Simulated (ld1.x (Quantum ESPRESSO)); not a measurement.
Cutoff test, chlorine, ultrasoft

Cl, ultrasoft, made with ld1.x (Quantum ESPRESSO) 7.5 (PBE, scalar-relativistic). Core [Ne], reference 3s2 3p5. Waves: 3s (bound): rcut 1.15, rcutus 1.20 bohr; 3s channel at -1.2 Ry: rcut 1.15, rcutus 1.20 bohr; 3p (bound): rcut 1.10, rcutus 1.40 bohr; 3p channel at 0.3 Ry: rcut 1.10, rcutus 1.40 bohr; 3d channel at 0.2 Ry: rcut 0.90, rcutus 1.25 bohr; 3d channel at 0.75 Ry: rcut 0.90, rcutus 1.25 bohr. Local part: all-electron potential smoothed inside 0.90 bohr (lloc = -1). Core correction: none. Augmentation charge: built from norm-conserving waves at rcut, not smoothed further.

The pseudo-atom Hamiltonian at the reference potential is diagonalised in spherical Bessel functions j_l(qr) that vanish at 20 bohr, with q² up to the cutoff. All-electron valence levels (Ry): 3s -1.5208, 3p -0.6317.

Question: How do the lowest levels (Ry) of each channel move with the cutoff, and are there ghosts?

Answer:

| cutoff (Ry) | s #1 | s #2 | p #1 | d #1 | f #1 | f #2 | Σ f·Δε (mRy) |
| --- | --- | --- | --- | --- | --- | --- | --- |
| 8 | -1.4644 | -0.0222 | -0.5443 | 0.0748 | 0.1192 | 0.2553 | 550.7 |
| 15 | -1.4947 | -0.0235 | -0.6223 | 0.0747 | 0.1192 | 0.2553 | 99.8 |
| 21 | -1.5145 | -0.0244 | -0.6291 | 0.0746 | 0.1192 | 0.2553 | 26.3 |
| 35 | -1.5204 | -0.0248 | -0.6315 | 0.0746 | 0.1192 | 0.2553 | 2.3 |
| 45 | -1.5205 | -0.0248 | -0.6317 | 0.0746 | 0.1192 | 0.2553 | 1.2 |
| 60 | -1.5208 | -0.0248 | -0.6317 | 0.0745 | 0.1192 | 0.2553 | 0.4 |
| 400 | -1.5209 | -0.0248 | -0.6318 | 0.0745 | 0.1192 | 0.2553 | 0.0 |

Result: no extra level below or beside the all-electron valence levels (s, p, d, f tested); 10 mRy is reached at 30 Ry and 1 mRy at 50 Ry.

Test run stopped at test 1 of 7 (negative rho).

Run time: the run behind this took 2.2 s on one thread (processor not recorded).
